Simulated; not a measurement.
Reaction (formal exchange of groups at a B–Cl bond): `CB([SiH3])Cl` + `OC(O)(F)Cl` → `CB(F)[SiH3]` + `OC(O)(Cl)Cl`

Gas-phase electronic energies from the program, PBE0-D4/def2-TZVP geometries. CCSD(T)/CBS is the MP2 limit (def2-TZVPP, def2-QZVPP) plus CCSD(T) − MP2 in def2-TZVPP, frozen cores. Functionals use def2-TZVPP. B3LYP here is the variant with VWN-RPA as its local correlation; programs differ in this. HSE06 is defined as in plane-wave codes. One conformer a species, not always the lowest.

`CB([SiH3])Cl`:

Cartesian coordinates in Å:
```
C -1.396 -0.632 -0.439
B -0.387 0.038 0.533
Si 1.518 0.534 0.055
Cl -0.891 0.426 2.172
H -0.930 -1.463 -0.980
H -1.647 0.102 -1.217
H -2.323 -0.969 0.026
H 1.790 1.957 0.396
H 1.814 0.326 -1.391
H 2.453 -0.317 0.845
```

`OC(O)(F)Cl`:

```xyz
7

O     0.643    0.964   -0.354
C    -0.264   -0.038   -0.185
O    -0.126   -0.724    0.982
F    -1.467    0.556   -0.251
Cl   -0.166   -1.256   -1.491
H     1.521    0.570   -0.398
H    -0.142   -0.073    1.697
```

`CB(F)[SiH3]`:

Z-matrix (Å, degrees):
```
C
B 1 1.557
H 1 1.096 2 109.9
H 1 1.092 2 113.7 3 122.6
H 1 1.096 2 109.8 3 -114.9
F 2 1.332 1 118.9 3 -123.0
Si 2 2.045 1 124.9 3 57.2
H 7 1.490 2 110.4 1 -122.3
H 7 1.490 2 110.2 1 118.7
H 7 1.489 2 111.8 1 -1.7
```

`OC(O)(Cl)Cl`:

Z-matrix (Å, degrees):
```
C
O 1 1.364
Cl 1 1.786 2 105.4
O 1 1.364 2 113.7 3 122.3
Cl 1 1.786 2 111.4 3 -118.7
H 2 0.966 1 107.3 3 177.3
H 4 0.966 1 107.3 2 -60.2
```

```json
{"level": "PBE-D4", "ΔE (kcal/mol)": "-2.9", "difference from CCSD(T)/CBS": "0.4"}
{"level": "r2SCANh-D4", "ΔE (kcal/mol)": "-1.4", "difference from CCSD(T)/CBS": "1.9"}
{"level": "HSE06-D4", "ΔE (kcal/mol)": "-1.6", "difference from CCSD(T)/CBS": "1.7"}
{"level": "B3LYP", "ΔE (kcal/mol)": "-3.4", "difference from CCSD(T)/CBS": "-0.1"}
{"level": "r2SCANh", "ΔE (kcal/mol)": "-1.5", "difference from CCSD(T)/CBS": "1.8"}
{"level": "CAM-B3LYP", "ΔE (kcal/mol)": "-3.0", "difference from CCSD(T)/CBS": "0.3"}
{"level": "HF/def2-TZVPP", "ΔE (kcal/mol)": "-0.1", "difference from CCSD(T)/CBS": "3.2"}
{"level": "CCSD/def2-TZVPP", "ΔE (kcal/mol)": "-2.1", "difference from CCSD(T)/CBS": "1.2"}
{"level": "MP2/CBS(def2)", "ΔE (kcal/mol)": "-4.0", "difference from CCSD(T)/CBS": "-0.7"}
{"level": "CCSD/CBS(def2)", "ΔE (kcal/mol)": "-2.9", "difference from CCSD(T)/CBS": "0.4"}
{"level": "CCSD(T)/CBS", "ΔE (kcal/mol)": "-3.3", "difference from CCSD(T)/CBS": "0"}
```

Largest T1 diagnostic among the species: 0.013.

At CCSD(T), def2-SVP lies +3.7 kcal/mol from the extrapolated value and def2-TZVPP +0.9 kcal/mol. Leaving LDA and LC-ωPBE aside and taking each functional with its dispersion term where it has one, the values, not all of them listed here, spread over 3.7 kcal/mol, from BLYP-D4 to r2SCAN0-D4.

CCSD(T)/CBS has its own doubt, a few kJ/mol and more with outer-core shells, so smaller differences from it don't rank the levels.

Wall-clock times of runs on species here (7 to 10 atoms): BLYP-D4/def2-TZVPP single point (4 runs), 2.5 to 2.9 s each; PBE-D4/def2-TZVPP single point (4 runs), 2.8 to 4.9 s each; CCSD(T)/def2-SVP single point (4 runs), 4.1 to 9.5 s each; r2SCANh-D4/def2-TZVPP single point (4 runs), 6 to 8.5 s each; MP2/def2-QZVPP single point (4 runs), 20 to 56 s each; PBE0-D4/def2-TZVP vibrational analysis (4 runs), 1.9 to 7.9 min each. They ran on 2 threads of Arm Neoverse V1 (where recorded). Some hosts were shared, and the program was a development build.
